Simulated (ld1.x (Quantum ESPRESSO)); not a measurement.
# Bi (Z = 83): PAW pseudisation with revPBE, scalar-relativistic reference atom.

```json
{"Element": "Bi", "Generator": "ld1.x (Quantum ESPRESSO) 7.5", "Type": "PAW", "Functional": "revPBE", "Relativity": "scalar-relativistic", "Frozen core": "[Xe] 4f14 5d10", "Valence charge": "5", "Reference configuration": "6s2 6p3", "Partial waves": "6s (bound): rcut 1.65, rcutus 1.85 bohr; 6s channel at -0.7 Ry: rcut 1.65, rcutus 1.85 bohr; 6p (bound): rcut 2.80, rcutus 2.95 bohr; 6p channel at 0.1 Ry: rcut 2.80, rcutus 2.95 bohr; 6d channel at 0.2 Ry: rcut 2.55, rcutus 2.75 bohr; 6d channel at 3 Ry: rcut 2.55, rcutus 2.75 bohr", "Local potential": "all-electron potential smoothed inside 1.80 bohr (lloc = -1)", "Core correction": "Bessel-smoothed model core inside 1.20 bohr", "Augmentation charge": "BESSEL, radius 1.30 bohr"}
```

All-electron outer shells of the reference configuration (revPBE, scalar-relativistic, ld1.x):

```csv
shell,level (eV),outermost node (bohr),outermost maximum (bohr)
5p,-95.82,0.48,0.86
5d,-27.05,0.51,1.03
6s,-14.41,0.98,1.88
6p,-4.51,1.14,2.47
```

(1) Is a potential produced?

## Answers

(1) No. ld1.x (Quantum ESPRESSO) 7.5 stopped with "new_paw_hamiltonian: negative rho": the spherical valence density built from the smooth waves and the augmentation charge turned negative at some radius.

Run time: the calculation behind this lasted 0.24 s of wall time on one thread (processor not recorded).
